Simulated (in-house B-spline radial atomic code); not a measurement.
Response and correlation of Ra⁷⁰⁺

Closed shell [Ne] 3s2 3p6. Computed with an all-electron radial atomic-structure program (B-spline basis): Dirac-Hartree-Fock, relativistic RPA (time-dependent Dirac-Hartree-Fock) for the response and second-order many-body perturbation theory for correlation, no-pair Dirac-Coulomb Hamiltonian, finite nucleus.

```
multipole (bohr³, bohr⁵, bohr⁷)   uncoupled  coupled RPA
                         dipole   0.0017784    0.0017482
                     quadrupole  1.8322e-05   1.8895e-05
                       octupole  1.0078e-06            ?
```

(1) What is the coupled octupole polarisability?

(2) Which subshells carry the dipole polarisability?

(3) What does the dipole shielding factor come to?

Dipole polarisability at imaginary frequency:

```json
{"u (Eh)": "0", "α(iu) (bohr³)": "0.001748"}
{"u (Eh)": "29.9", "α(iu) (bohr³)": "0.0007773"}
{"u (Eh)": "89.7", "α(iu) (bohr³)": "0.0002704"}
{"u (Eh)": "179", "α(iu) (bohr³)": "0.0001331"}
{"u (Eh)": "299", "α(iu) (bohr³)": "7.247e-05"}
{"u (Eh)": "598", "α(iu) (bohr³)": "2.772e-05"}
{"u (Eh)": "1200", "α(iu) (bohr³)": "8.969e-06"}
{"u (Eh)": "2990", "α(iu) (bohr³)": "1.694e-06"}
```

(4) What dispersion coefficients follow for two such ions (the dispersion part alone)?

Lowest J = 1 odd-parity excitations:

```csv
energy (eV),oscillator strength,leading channel,weight
317.12,0.0117,3p3/2 → d3/2,0.986
544.09,0.45,3p3/2 → d5/2,0.978
1175,0.653,3p1/2 → d3/2,0.998
3584.2,0.392,3p3/2 → s1/2,1.0
4149.8,0.117,3p3/2 → d3/2,0.992
4224,1.7,3p3/2 → d5/2,0.992
4404,0.0616,3p1/2 → s1/2,0.998
4801.5,0.298,3s1/2 → p1/2,0.993
```

Second-order correlation energy by the highest angular momentum of the excited pair (hartree): s -0.03225, p -0.2117, d -0.6937, f -0.139, g -0.05277, h -0.01915, i -0.008608, k -0.004425.

(5) What is the second-order correlation energy at the partial-wave limit?

## Answers

(1) 1.2071e-06 atomic units, +20 % against the uncoupled value.

(2) 3p3/2 82.3 %, 3p1/2 16.0 %, 3s1/2 1.1 %.

(3) The dipole shielding factor is 0.205, against the exact N/Z = 18/88 = 0.205 of the non-relativistic theorem.

(4) C6 = (3/π)∫α(iu)²du = 6.616e-05 hartree·bohr⁶ and C8 = 6.349e-06 hartree·bohr⁸.

(5) The listed waves sum to -1.1616 hartree; extrapolating the increments as (l + 1/2)⁻⁴ gives -1.1706 hartree, -1.77 eV per electron.

Cost: the calculation behind this took 1.5 s of wall time on one thread (processor not recorded).
